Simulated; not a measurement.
The numbers below are computed, except where a source is named.
The cobalt ion Co2+, 25 electrons, occupied as [Ne] 3s1.5 3p6 3d7.5 (fractional occupations, a model configuration). Code: a radial shooting solver on a logarithmic mesh with Libxc functionals. Model: scalar-relativistic Kohn-Sham, PW91, spin-polarised, spherical densities, point nucleus; open shells are filled with parallel spins first.

Normalised radial functions P(r) = r R(r), r in bohr:

```
   r/bohr * 3s up, o 4s up (the largest magnitude, 1.27, reaches the edge; | marks zero, & curves that meet)
 0.003161                             |o*
 0.004148                             |o *
 0.005402                             |o *
 0.007034                             |o  *
 0.009159                             | o  *
  0.01193                             | o   *
  0.01565                             | o    *
  0.02038                             | o     *
  0.02654                             |  o    *
  0.03456                             | o     *
    0.045                             | o   *
  0.05907                             |o  *
  0.07692                            *o
   0.1002                       *   o |
   0.1304                 *       o   |
   0.1712               *         o   |
   0.2229                 *       o   |
   0.2903                          * o|
   0.3779                             |  o     *
   0.4921                             |      o             *
    0.646                             |      o                   *
   0.8411                             |  o                    *
    1.095                         o   |               *
    1.426                  o          |       *
    1.857              o              |  *
    2.438              o              |*
    3.174                  o          *
    4.133                        o    *
    5.382                           o *
    7.008                             &
```

3s up: eigenvalue -123.77 eV, 2 radial nodes at r = 0.0731, 0.313 bohr, <r> = 0.772 bohr, 90 % of the charge inside 1.16 bohr. 4s up (empty): eigenvalue -21.496 eV, 3 radial nodes at r = 0.0728, 0.305, 0.948 bohr, <r> = 2.40 bohr, 90 % of the charge inside 3.54 bohr.

The calculation behind this took 0.2 s on one thread (processor not recorded).
